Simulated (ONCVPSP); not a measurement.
## Scattering properties, ONCV potential for Pa (Z = 91)

```
Element                 : Pa
Generator               : ONCVPSP 4.0.1
Type                    : optimised norm-conserving Vanderbilt (ONCV)
Functional              : revPBE
Relativity              : scalar-relativistic
Frozen core             : [Xe] 4f14
Valence charge          : 23
Reference configuration : 5d10 5f2 6s2 6p6 6d1 7s1.75 7p0.25
Partial waves           : 6s+7s: rc 2.26 bohr, ncon 4, nbas 7, qcut 5.2 1/bohr, 2 projectors; 6p+7p: rc 2.86 bohr, ncon 3, nbas 6, qcut 3.8 1/bohr, 2 projectors; 5d+6d: rc 1.66 bohr, ncon 5, nbas 10, qcut 9.2 1/bohr, 2 projectors; 5f: rc 1.76 bohr, ncon 4, nbas 9, qcut 8.2 1/bohr, 1 projector
Local potential         : polynomial inside 1.26 bohr (lpopt 5, dvloc0 1 Ha)
Core correction         : none
```

The phase is arctan(r·R′/R) of the radial function R(r), unwrapped; energies in Ha, scanned from -5 to 5 Ha. A pole is an energy at which the radial function vanishes at the test radius. The pseudo phase is shifted by a multiple of π to meet the all-electron one at the reference energy, and phase errors are pseudo minus all-electron; the curves can meet again beyond the range given. Levels narrower than the energy grid can be missing from the lists of poles. Where the grid stepped over a known ghost or core level, its pole and its step of π were put in at the level’s energy.

**Question.** For each channel, where are the poles, and over which energies does the pseudopotential scatter like the atom?

**Answer.**

```tsv
channel	radius (bohr)	reference energy (Ha)	poles, all-electron	poles, pseudo	unbroken range about the reference energy with phases within 0.05 rad	phase error 1 Ha above the reference energy (rad)
s	2.29	-0.16	-1.36, 4.13	-1.36, 4.00	the whole range	-0.003
p	2.91	-0.05	-0.66, 2.51	-0.66, -0.50, 2.48	-0.5 to 3.6	+0.003
d	1.69	-0.10	-3.21	-3.21	the whole range	-0.000
f	1.79	-0.10	0.70	0.72	below 1.9	+0.009
```

Note: ghosts flagged at negative energy: s at -160.9 eV, p at -13.7 eV; no localised positive-energy state flagged. A true bound ghost makes a file unfit for plane-wave use.

Phases in the d channel:

| E (Ha) | all-electron | pseudo |
| --- | --- | --- |
| -4.96 | 1.241 | 1.241 |
| -4.72 | 1.208 | 1.208 |
| -4.48 | 1.158 | 1.158 |
| -4.24 | 1.070 | 1.070 |
| -4.00 | 0.866 | 0.866 |
| -3.76 | 0.072 | 0.072 |
| -3.52 | -1.197 | -1.197 |
| -3.28 | -1.528 | -1.528 |
| -3.04 | -1.651 | -1.651 |
| -2.80 | -1.719 | -1.719 |
| -2.56 | -1.767 | -1.767 |
| -2.32 | -1.807 | -1.807 |
| -2.08 | -1.844 | -1.844 |
| -1.84 | -1.881 | -1.881 |
| -1.60 | -1.920 | -1.920 |
| -1.36 | -1.964 | -1.964 |
| -1.12 | -2.016 | -2.016 |
| -0.88 | -2.079 | -2.079 |
| -0.64 | -2.159 | -2.159 |
| -0.40 | -2.264 | -2.264 |
| -0.16 | -2.407 | -2.407 |
| 0.08 | -2.605 | -2.605 |
| 0.32 | -2.871 | -2.871 |
| 0.56 | -3.197 | -3.196 |
| 0.80 | -3.526 | -3.526 |
| 1.04 | -3.801 | -3.802 |
| 1.28 | -4.006 | -4.007 |
| 1.52 | -4.154 | -4.154 |
| 1.76 | -4.262 | -4.262 |
| 2.00 | -4.342 | -4.343 |
| 2.24 | -4.405 | -4.405 |
| 2.48 | -4.454 | -4.455 |
| 2.72 | -4.494 | -4.495 |
| 2.96 | -4.528 | -4.528 |
| 3.20 | -4.556 | -4.557 |
| 3.44 | -4.580 | -4.581 |
| 3.68 | -4.602 | -4.603 |
| 3.92 | -4.621 | -4.622 |
| 4.16 | -4.638 | -4.639 |
| 4.40 | -4.654 | -4.655 |
| 4.64 | -4.668 | -4.670 |
| 4.88 | -4.682 | -4.684 |

Time and hardware: the ONCVPSP run behind this needed 5.3 s on one thread (processor not recorded).
